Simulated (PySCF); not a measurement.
CH3Cl2Sn, doublet, at a GFN2-xTB geometry (such geometries of metal compounds can be far from the true shape) (the spin is typed, not shown lowest) (core potentials on Cl, Sn).

The PySCF input:
```python
from pyscf import gto, scf, dft

mol = gto.M(
    atom='''
Sn   -0.25987517    0.10089511    0.41959888
C    -1.92570834   -1.45600401   -0.35249903
H    -1.41774794   -1.94074201   -1.17614683
H    -2.78104771   -0.87777075   -0.67520745
H    -2.16104505   -2.14229292    0.44986603
Cl    0.01934069    1.63428595   -1.40025402
Cl    1.79876807   -1.12534039    0.37299158
''',
    basis='lanl2dz',
    ecp={'Cl': 'lanl2dz', 'Sn': 'lanl2dz'},
    spin=1,
    verbose=4,
)

mf = dft.UKS(mol)
mf.xc = 'blyp'
mf = mf.density_fit(auxbasis='def2-universal-jkfit')
mf.kernel()
```

**Question.** Estimate the dipole moment that DF-BLYP/LANL2DZ in PySCF returns for this input.

**Answer.** 4.27 D

**Question.** Predict the total energy from DF-BLYP/LANL2DZ.

**Answer.** -73.115257 Ha

**Question.** What is the computed <S^2> (DF-BLYP/LANL2DZ)?

**Answer.** 0.753

**Question.** What number of basis functions does DF-BLYP/LANL2DZ give?

**Answer.** 39

**Question.** Estimate the nuclear repulsion energy that DF-BLYP/LANL2DZ returns for this input.

**Answer.** 53.5663 Eh

**Question.** What is the computed Mulliken (on the basis functions themselves) charges in atom order (DF-BLYP/LANL2DZ)?

**Answer.** Sn1 0.76, C2 -0.85, H3 0.26, H4 0.25, H5 0.25, Cl6 -0.34, Cl7 -0.34

These values belong to the state on which the SCF converged, which isn't shown to be the lowest.
